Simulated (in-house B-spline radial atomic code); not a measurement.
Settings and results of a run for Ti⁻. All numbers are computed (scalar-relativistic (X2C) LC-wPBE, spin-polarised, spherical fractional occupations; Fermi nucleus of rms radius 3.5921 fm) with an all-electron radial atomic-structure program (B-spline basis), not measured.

Command:
```bash
python run_scf.py task.json out
```
Settings (nuclear radius in fm, mass in u):
```
Z                22
configuration    [Ar] 3d3 4s2
hamiltonian      x2c
method           lc_wpbe
spin_polarised   True
nucleus          fermi
rms_radius       3.5921
atomic_mass      47.94794
speed_of_light   137.035999084
```

Output (hartree, bohr):
```
 radial grid: 78 intervals, B-splines of order 8, outer radius 50 bohr

 iter        energy (Eh)    residual
    1        -849.705068    2.90e-01
    2        -850.013006    2.61e-01
    3        -853.177515    5.06e-02
    4        -851.892892    9.74e-02
    5        -851.735468    1.71e-01
    6        -852.895424    6.86e-02
    7        -853.234093    3.21e-02
    8        -853.340423    1.34e-02
    9        -851.927017    7.55e-02
   10        -853.355156    8.59e-03
   11        -853.354565    8.14e-03
   12        -853.316044    1.53e-02
   13        -853.360189    6.46e-03
   14        -853.369822    1.30e-03
   15        -853.369891    1.24e-03
   16        -853.370143    7.13e-04
   17        -853.370247    3.19e-04
   18        -853.370272    1.18e-04
   19        -853.370268    1.83e-04
   20        -853.370271    1.68e-04
   21        -853.370276    7.23e-05
   22        -853.370277    1.95e-05
   23        -853.370278    2.31e-05
   24        -853.370278    1.81e-05
   25        -853.370278    5.65e-06
   26        -853.370278    2.22e-06
   27        -853.370278    1.56e-06
   28        -853.370278    1.07e-06
   29        -853.370278    9.10e-07
   30        -853.370278    7.67e-07
   31        -853.370278    6.89e-07
   32        -853.370278    4.75e-07
   33        -853.370278    1.71e-07

 total energy                      -853.37028
 kinetic                             861.6470
 electron-nucleus                  -2035.0042
 Hartree                             362.0602
 exact exchange                       -4.4108
 exchange-correlation                -37.6624

 orbital      occ     eigenvalue          <r>       <r^2>       <1/r>     <1/r^2>       <r^4>       r_max
 1s up      1.000      -178.8125    0.0693151  0.00647508     22.0242     1020.45 0.000108407     0.04525
 1s down    1.000      -178.8132    0.0693152  0.00647509     22.0242     1020.45 0.000108406     0.04525
 2s up      1.000       -19.7188     0.324807    0.124862     4.57728     92.0306   0.0275143      0.2688
 2s down    1.000       -19.6985     0.324593    0.124682     4.58037     92.1478   0.0274182      0.2687
 2p up      3.000       -16.3050     0.289974    0.103771      4.4506     27.4219   0.0222304      0.2196
 2p down    3.000       -16.2892     0.289702    0.103549     4.45372     27.4545    0.022109      0.2195
 3s up      1.000        -2.3357       1.0127     1.18478      1.3925     12.8774      2.2965      0.8718
 3s down    1.000        -2.2643      1.01178     1.18254     1.39367     12.8968     2.28634      0.8712
 3p up      3.000        -1.4459      1.09721     1.42494      1.2528     3.52872     3.69238      0.9054
 3p down    3.000        -1.3638      1.09186     1.40859     1.25773     3.55205     3.55179      0.9033
 3d up      3.000         0.0148      5.05412      118.13    0.704413    0.822831      150498       1.008
 4s up      1.000        -0.1085      3.91669     18.0316    0.333948    0.819066     587.328       3.097
 4s down    1.000        -0.0774      4.36046     22.5309    0.297193    0.596739     950.347       3.395

 Slater integrals (Eh)
   F0(3d up,3d up)               0.414547
   F2(3d up,3d up)               0.173263
   F4(3d up,3d up)               0.105272
   F0(3d up,4s up)               0.258547
   G2(3d up,4s up)               0.050307
   F0(3d up,4s down)             0.237340
   F0(4s up,4s up)               0.231538
   F0(4s up,4s down)             0.219059
   F0(4s down,4s down)           0.208407
```


3d up has a positive eigenvalue: unbound, held by the box.

Caution: exact exchange at fractional occupations of open shells leaves self-interaction of up to several eV.
Radii and densities under X2C are those of the two-component orbitals, without the picture-change correction, which makes inner s shells of heavy atoms about 5 % too small.

Time and hardware: the run behind this took 1.6 s on one thread (processor not recorded).
